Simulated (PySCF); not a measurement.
All values below come from B3LYP-D3(BJ)/def2-TZVP // B3LYP-D3(BJ)/def2-SVP (PySCF 2.14.0). All species are isolated molecules in the gas phase. B3LYP has the VWN-RPA correlation part, as in Gaussian. Delta-SCF ions had no search for a lower state. 

Reference species: [Al(H)3(NH3)] (neutral, multiplicity 1).

| Property | Result |
|---|---|
| S1 oscillator strength | 0.003 |
| vertical ionisation energy (Delta-SCF) | 9.89 eV |

Changed species: [Al(H)3(CH3CN)] (adduct with CH3CN; the reference has adduct with NH3).

### Question
Give the shifts of the S1 oscillator strength and vertical ionisation energy (Delta-SCF).

### Answer
the S1 oscillator strength stays essentially unchanged; the vertical ionisation energy (Delta-SCF) drops by 0.44 eV, to 9.45 eV.
